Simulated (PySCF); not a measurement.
Core levels of Hg(SiH3)2, H₆HgSi₂

Geometry:
```
atom   x (Å)   y (Å)   z (Å)
 Hg1   0.018  -0.010  -0.002
 Si2   0.012  -0.031   2.505
  H3   0.911  -1.105   3.038
  H4  -1.366  -0.279   3.038
  H5   0.487   1.280   3.053
 Si6   0.017   0.016  -2.511
  H7   1.370   0.376  -3.046
  H8  -0.967   1.013  -3.041
  H9  -0.350  -1.329  -3.060
```

Method: core levels at PBE0/pcSseg-1 (x2c-TZVPall-2c with s functions decontracted on Hg), no solvent, Gaussian nuclear model, PBE0-D3(BJ)/def2-SVP geometry; PySCF 2.14 with density-fitted X2C routines.

Spinor energies are not binding energies: they lack relaxation and carry the functional's self-interaction error, while the splittings of deep shells compare well with spectra.

**Question.** List the spinor energies −ε of Hg1 between 25 eV and 9 keV with their spin–orbit splittings (two-component X2C with spin–orbit coupling (screened-nuclear two-electron part)).

**Answer.** 
| shell | −ε (eV) | splitting (eV) |
| --- | --- | --- |
| 3s | 3518.7 |  |
| 3p1/2 | 3247.0 | 432.20 |
| 3p3/2 | 2814.8 |  |
| 3d3/2 | 2366.9 | 92.37 |
| 3d5/2 | 2274.5 |  |
| 4s | 784.2 |  |
| 4p1/2 | 667.3 | 104.76 |
| 4p3/2 | 562.6 |  |
| 4d3/2 | 371.8 | 19.78 |
| 4d5/2 | 352.0 |  |
| 4f5/2 | 104.67 | 4.12 |
| 4f7/2 | 100.55 |  |
| 5s | 124.81 |  |
| 5p1/2 | 85.69 | 18.38 |
| 5p3/2 | 67.31 |  |

Run time: the PySCF run behind this (9 atoms in its input) took 3 min (wall time) on one thread of Intel Xeon Platinum 8488C, with a peak memory of 1.4 GiB. The host was shared with other jobs, which can slow a run.
